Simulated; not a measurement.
Reaction (ligand exchange at the Al–C bond): `C=[C]([AlH2])[GeH3]` + `OC=S` → `[AlH2][O]C=S` + `C=[CH][GeH3]`

Gas-phase electronic energies from the program, PBE0-D4/def2-TZVP geometries. CBS: MP2 limit from def2 TZ/QZ plus the TZ coupled-cluster correction, frozen cores. This one scheme is used for every species. Functionals use def2-TZVPP. For Ge outer-core shells are correlated without core-valence functions, which leaves a few kJ/mol of doubt a bond. Scalar relativity is left out up to krypton. One conformer a species, not always the lowest.

```json
{"species": "`C=[C]([AlH2])[GeH3]`", "r2SCAN energy (Eh)": "-2399.74864"}
{"species": "`OC=S`", "r2SCAN energy (Eh)": "-512.67920"}
{"species": "`[AlH2][O]C=S`", "r2SCAN energy (Eh)": "-755.72285"}
{"species": "`C=[CH][GeH3]`", "r2SCAN energy (Eh)": "-2156.75232"}
```

(1) Work out ΔE.

Largest T1 diagnostic among the species: 0.018.

## Answers

(1) ΔE = (-755.72285) + (-2156.75232) − (-2399.74864) − (-512.67920) = -0.04733 Eh = -1.29 eV. CCSD(T)/CBS gives -1.30 eV.

In def2-TZVPP, CCSD(T) changes the Hartree–Fock value by +0.18 eV (the triples alone add +0.04 eV) and MP2 changes it by +0.18 eV. From PBE to PBE0 (25 % exact exchange), in def2-TZVPP and without D4, ΔE moves by −0.04 eV. The D4 term adds +0.04 eV with B3LYP and +0.02 eV with PBE0; it sums over pairs of atoms, weighted by their polarisabilities, and B3LYP, whose exchange is more repulsive, gets the larger term.

B3LYP here is the variant with VWN-RPA as its local correlation; programs differ in this.

Wall times of runs on species here (5 to 11 atoms): PBE0-D4/def2-TZVPP single point (4 runs), 1.1 to 3.4 s each; CCSD(T)/def2-TZVPP single point (4 runs), 5 s to 2.5 min each. They ran on 2 to 4 threads of various AMD EPYC, Arm Neoverse and Intel Xeon processors (where recorded). Some hosts were shared with other jobs. The program was a development build.
